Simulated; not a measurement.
Reactions of CH8OSi2, SMILES `C[SiH2][SiH2]O`.

Gas-phase electronic energies from the program, PBE0-D4/def2-TZVP geometries. CCSD(T)/CBS is the MP2 limit (def2-TZVPP, def2-QZVPP) plus CCSD(T) − MP2 in def2-TZVPP, frozen cores. This one scheme is used for every species. DFT in def2-TZVPP. def2 core potentials past Kr. For As, Ge, Sn outer-core shells are correlated without core-valence functions, which leaves a few kJ/mol of doubt a bond. Scalar relativity is left out up to krypton. One conformer a species, not always the lowest.

```json
{"reaction": "`C[SiH2][SiH2]O` + `[OH][Ge]([F])([Cl])[GeH3]` → `O[SiH2][SiH2][GeH3]` + `[CH3][Ge]([OH])([F])[Cl]`", "CCSD(T)/CBS(def2) (eV)": "-0.06"}
{"reaction": "`C[SiH2][SiH2]O` + `CC(C)(C)NN` → `C[SiH2][SiH](N)O` + `CC(C)(C)N`", "CCSD(T)/CBS(def2) (eV)": "-2.39"}
{"reaction": "`C[SiH2][SiH2]O` + `F[SiH3]` → `O[SiH2][SiH2][SiH2]F` + CH₄", "CCSD(T)/CBS(def2) (eV)": "-0.13"}
{"reaction": "`C[SiH2][SiH2]O` + H₂O → `C[SiH2]O` + `O[SiH3]`", "CCSD(T)/CBS(def2) (eV)": "?"}
{"reaction": "`C[SiH2][SiH2]O` + `[SnH4]` → `O[SiH2][SiH2][SnH3]` + CH₄", "CCSD(T)/CBS(def2) (eV)": "-0.55"}
{"reaction": "`C[SiH2][SiH2]O` + `BBCOC` → `BB[SiH2]C` + `COC[SiH2]O`", "CCSD(T)/CBS(def2) (eV)": "0.10"}
{"reaction": "`C[SiH2][SiH2]O` + `OCS` → `O[SiH2]OCS` + `C[SiH3]`", "CCSD(T)/CBS(def2) (eV)": "-1.41"}
{"reaction": "`C[SiH2][SiH2]O` + `C=C1C=C1Cl` → `C[SiH](Cl)[SiH2]O` + `C=C1C=C1`", "CCSD(T)/CBS(def2) (eV)": "?"}
{"reaction": "`C[SiH2][SiH2]O` + `O[AsH2]` → `C[SiH2][AsH]O` + `O[SiH3]`", "CCSD(T)/CBS(def2) (eV)": "?"}
{"reaction": "`C[SiH2][SiH2]O` + `C=N` → `N=C[SiH2]O` + `C[SiH3]`", "CCSD(T)/CBS(def2) (eV)": "-0.13"}
```

**Question.** Fill in the missing values. (Best estimate.)

**Answer.** Computed: `C[SiH2][SiH2]O` + H₂O → `C[SiH2]O` + `O[SiH3]`: -1.01 eV; `C[SiH2][SiH2]O` + `C=C1C=C1Cl` → `C[SiH](Cl)[SiH2]O` + `C=C1C=C1`: -1.73 eV; `C[SiH2][SiH2]O` + `O[AsH2]` → `C[SiH2][AsH]O` + `O[SiH3]`: -0.38 eV.

Largest T1 diagnostic: 0.013, for `BB[SiH2]C`.

Wall-clock times of runs on species here (3 to 18 atoms): PBE0-D4/def2-TZVPP single point (28 runs), 0.2 to 12 s each on 2 to 4 threads; PBE0-D4/def2-TZVP vibrational analysis (20 runs), 0.8 s to 5.1 min each on 2 to 4 threads, plus one NVIDIA H100 GPU for 2 of the runs. They ran on various AMD EPYC, Arm Neoverse and Intel Xeon processors (where recorded). Some hosts and some GPUs were shared, so the times are rough. The program was a development build.
